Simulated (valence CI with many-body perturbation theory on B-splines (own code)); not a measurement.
The numbers below are computed, except where a source is named.
# A CI+MBPT run for Og CXII

The program does CI of the valence electrons with many-body perturbation theory for a frozen closed Dirac-Fock core.

Command, and the settings that its task file holds:

```sh
python run_cv.py task.json out
```

```
atom Og  Z=118  mass_number=295  rms_radius_fm=6.1352
core [He]
valence 2s2 2p3
avg = 1
basis = S
breit = 1
cap = 10000
capref = 1200
cscale = 1
de = 0.0
dress = 0
eps = 2e-08
extrap = 1
h = 0.27
hh = 1
l2 = 3
lcore = 6
maxit = 60
n2 = 5
natural = 1
nlev = 20
nno = [3, 3, 3, 2, 1]
nroot = 26
ns = 3
nsp = [3, 3, 2, 1, 0]
pt2 = 1
qed = 1
rpa = 1
s1 = 1
s2 = 1
s3 = 1
screen = 1
tol = 2e-05
whole = 1
```

Log. The first blocks belong to the next ion, which gives the ionisation energy. Fields: 2J, parity (1 odd), roots, reference size, generating configurations, candidates as configurations/state functions, variational space P, stored matrix elements, Davidson steps; e2 is the range of second-order energies in hartree. The first line gives the box (bohr), its intervals, the orbitals and the steps of their self-consistent field. Window is the range of levels sought, series limit the energy at which the first omitted orbital would enter, core excitation an estimate of the first excitation out of the core, left out the lowest levels not solved, and shifts from estimates the range by which levels moved from their first estimate, all in cm⁻¹.

```
rmax 0.5 intervals 50 orbitals 36 references ['2s2 2p3', '2s 2p4'] scf 2 t 0.3
2J=0 par=0 roots 2 ref 24 generators 3 cand 1157/1582 P 719/1000 nnz 0 it 0
2J=0 par=0 roots 2 ref 24 generators 3 cand 460/606 P 941/1345 nnz 0 it 4
   second order: generators 3 cand 238/261 e2 -0.00000 -0.00000
reference levels 302, estimated 109, window 274887430 1/cm; series limit 300896732, core excitation 1433699860
2J=3 par=1 roots 7 ref 52 generators 7 cand 4276/20044 P 1031/3566 nnz 1.1e+06 it 5
2J=3 par=1 roots 7 ref 52 generators 8 cand 4930/24813 P 2256/9997 nnz 7.8e+06 it 5
   second order: generators 8 cand 3705/18382 e2 -0.00543 -0.00073
2J=5 par=1 roots 3 ref 43 generators 4 cand 4334/25788 P 933/3553 nnz 1.2e+06 it 5
2J=5 par=1 roots 3 ref 43 generators 4 cand 4085/24777 P 1953/10000 nnz 9.1e+06 it 5
   second order: generators 4 cand 3065/18330 e2 -0.00095 -0.00051
2J=1 par=1 roots 4 ref 34 generators 4 cand 2607/8280 P 1320/3540 nnz 9.8e+05 it 5
2J=1 par=1 roots 4 ref 34 generators 5 cand 3274/11033 P 2704/8568 nnz 5.7e+06 it 5
   second order: generators 5 cand 1890/6005 e2 -0.00002 -0.00000
2J=5 par=0 roots 6 ref 36 generators 6 cand 5279/30463 P 1012/3544 nnz 1.3e+06 it 4
2J=5 par=0 roots 6 ref 36 generators 6 cand 5011/29455 P 2203/9997 nnz 7.4e+06 it 5
   second order: generators 8 cand 4998/35946 e2 -0.00833 -0.00382
2J=1 par=0 roots 6 ref 32 generators 6 cand 3850/12329 P 1347/3535 nnz 1e+06 it 5
2J=1 par=0 roots 6 ref 32 generators 6 cand 3468/11322 P 3169/10000 nnz 6.7e+06 it 5
   second order: generators 9 cand 2810/11553 e2 -0.00024 -0.00004
2J=3 par=0 roots 8 ref 43 generators 6 cand 5219/25821 P 953/3549 nnz 1.3e+06 it 5
2J=3 par=0 roots 8 ref 43 generators 6 cand 4969/24809 P 2230/9999 nnz 7.4e+06 it 8
   second order: generators 7 cand 3963/20073 e2 -0.00937 -0.00286
2J=7 par=1 roots 2 ref 27 generators 2 cand 2558/18903 P 855/3530 nnz 1.1e+06 it 4
2J=7 par=1 roots 2 ref 27 generators 2 cand 2360/17900 P 1705/9988 nnz 1e+07 it 5
   second order: generators 3 cand 2690/25285 e2 -0.00039 -0.00015
left out: unestimated 386782223, estimated 290220745, shifts from estimates 0 to 516
```

Q: What became of the run, and why?

A: It gave no result: the setting left no core shell for the response of the core. The program said: "need at least one array to concatenate".

The calculation behind this lasted 4.6 s of wall time on one thread of Intel Xeon 6975P-C (Granite Rapids). The host was shared with other jobs.
